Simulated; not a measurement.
Harmonic frequencies (cm⁻¹) at PBE0-D4/def2-TZVP from the program: 19, 34, 70, 180, 253, 320, 501, 590, 634, 725, 730, 810, 837, 954, 955, 973, 1140, 2242, 2246, 2257, 2309.

Each molecule was computed in one conformer, which needn't be the lowest.

(1) Which molecule is it?
A. `Cl[SiH2]O[SiH2]Cl`
B. `N[Si](N)(Cl)Br`
C. `[SiH3]O[SiH](Cl)Cl`
D. `C[SiH](O)Br`

Answers

(1) C.

Wall-clock times of runs on species here: PBE0-D4/def2-TZVP vibrational analysis (4 runs), 45 s to 3 min each. They ran on 4 threads of AMD EPYC 9R45 or Arm Neoverse V1 (where recorded). Some shared hosts; development build.
